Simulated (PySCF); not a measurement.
Ligand series L-Au-X. Gas-phase values, no solvent. One relaxed conformer stands for each flexible species; it need not be the lowest. Multiplicities are imposed; where one is given, others were not computed.

The numbers are results of B3LYP-D3(BJ)/def2-TZVP // PBE-D3(BJ)/def2-SVP in PySCF 2.14.0, not measurements. All candidates: neutral, multiplicity 1. B3LYP has the VWN-RPA correlation part, as in Gaussian. 

```yaml
HOMO: -6.61 eV
LUMO: -1.27 eV
HOMO–LUMO gap: 5.34 eV
```

Question: Name which member has these values.
A. [Au(CO)(CN)]
B. [Au(H2O)(H)]
C. [Au(H2O)(CH3)]
D. [Au(H2O)(F)]

Answer: B, [Au(H2O)(H)]. The others give [Au(H2O)(CH3)]: -6.35 eV, -1.12 eV, 5.23 eV; [Au(H2O)(F)]: -7.35 eV, -2.00 eV, 5.34 eV; [Au(CO)(CN)]: -8.69 eV, -3.30 eV, 5.39 eV
